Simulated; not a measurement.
Reactions of `[OH][Sc]([F])[F]`.

Calculated with an electronic-structure code (gas phase, PBE0-D4/def2-TZVP geometries, no zero-point term in ΔE). CCSD(T)/CBS is the MP2 limit (def2-TZVPP, def2-QZVPP) plus CCSD(T) − MP2 in def2-TZVPP, frozen cores. Double bonds are as drawn, so ΔE can hold a change between cis and trans. DFT in def2-TZVPP. def2 core potentials past Kr. For Sc, Ta, Y outer-core shells are correlated without core-valence functions, which leaves a few kJ/mol of doubt a bond. Scalar relativity is left out up to krypton. Each species was taken in one conformer, which may not be the lowest.

| reaction | HF/CBS(def2) (kJ/mol) | PBE-D4 (kJ/mol) | CCSD(T)/CBS(def2) (kJ/mol) |
| --- | --- | --- | --- |
| `[OH][Sc]([F])[F]` + `[CH3][Ta](=[S])([Cl])[Cl]` → `[OH][Sc]([F])[Cl]` + `[CH3][Ta]([F])(=[S])[Cl]` | -21 | -3 | -3 |
| `[OH][Sc]([F])[F]` + `[OH][Y]([F])[F]` → `[OH][Sc]([OH])[F]` + `[F][Y]([F])[F]` | 0 | 2 | -3 |
| `[OH][Sc]([F])[F]` + `C[SiH](Cl)CCl` → `[CH3][Sc]([F])[F]` + `O[SiH](Cl)CCl` | 90 | 102 | 96 |
| `[OH][Sc]([F])[F]` + `C[O][Al]([CH3])[F]` → `C[O][Sc]([F])[F]` + `[CH3][Al]([OH])[F]` | -7 | -13 | -13 |
| `[OH][Sc]([F])[F]` + `[AlH2]/[CH]=C/Cl` → `[F][Sc]([F])[Cl]` + `O/C=[CH]\[AlH2]` | -63 | -51 | -40 |

Largest T1 diagnostic: 0.020, for `[CH3][Ta]([F])(=[S])[Cl]`.

Wall-clock times of runs on species here (4 to 11 atoms): PBE-D4/def2-TZVPP single point (16 runs), 1.6 to 4.2 s each; PBE0-D4/def2-TZVP vibrational analysis (14 runs), 29 s to 2.9 min each. They ran on 2 to 4 threads of various AMD EPYC and Arm Neoverse processors (where recorded). Some hosts were shared with other jobs. The program was a development build.
